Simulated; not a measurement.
Task: All-electron atom: Fm XXII in [Xe] 4f14 5d10 6s1. Calculated with a radial shooting solver on a logarithmic mesh with Libxc functionals: Dirac Kohn-Sham, BLYP, spin-unpolarised, spherical densities, finite nucleus; Fermi nuclear charge, rms radius 5.89 fm (estimated from 0.836 A^(1/3) + 0.57 fm). Some entries of the table are withheld. Estimate them.

| orbital | occ. | eigenvalue (hartree) | <r> (bohr) |
|---|---|---|---|
| 1s1/2 | 2 | -5241.703 | 0.01201 |
| 2s1/2 | 2 | -1025.875 | 0.04948 |
| 2p1/2 | 2 | -994.2961 | 0.03950 |
| 2p3/2 | 4 | -779.4242 | 0.05089 |
| 3s1/2 | 2 | -278.9526 | 0.1294 |
| 3p1/2 | 2 | -264.1560 | 0.1208 |
| 3p3/2 | 4 | -213.5532 | 0.1411 |
| 3d3/2 | 4 | -190.2141 | 0.1211 |
| 3d5/2 | 6 | -180.4926 | 0.1269 |
| 4s1/2 | 2 | -87.19979 | 0.2787 |
| 4p1/2 | 2 | -80.28926 | (1) |
| 4p3/2 | 4 | -66.47503 | (2) |
| 4d3/2 | 4 | (3) | 0.3072 |
| 4d5/2 | 6 | (4) | 0.3181 |
| 4f5/2 | 6 | -38.73184 | 0.2998 |
| 4f7/2 | 8 | -38.04286 | 0.3050 |
| 5s1/2 | 2 | -32.92347 | 0.5563 |
| 5p1/2 | 2 | (5) | 0.5694 |
| 5p3/2 | 4 | (6) | 0.6386 |
| 5d3/2 | 4 | -21.73982 | 0.6759 |
| 5d5/2 | 6 | -21.10942 | 0.6953 |
| 6s1/2 | 1 | -16.44088 | 1.013 |

Result: 
(1) 4p1/2 <r> (bohr): 0.2754
(2) 4p3/2 <r> (bohr): 0.3138
(3) 4d3/2 eigenvalue (hartree): -55.54937
(4) 4d5/2 eigenvalue (hartree): -53.08863
(5) 5p1/2 eigenvalue (hartree): -30.00224
(6) 5p3/2 eigenvalue (hartree): -26.15883

The calculation behind this took 0.15 s of wall time on one thread (processor not recorded).
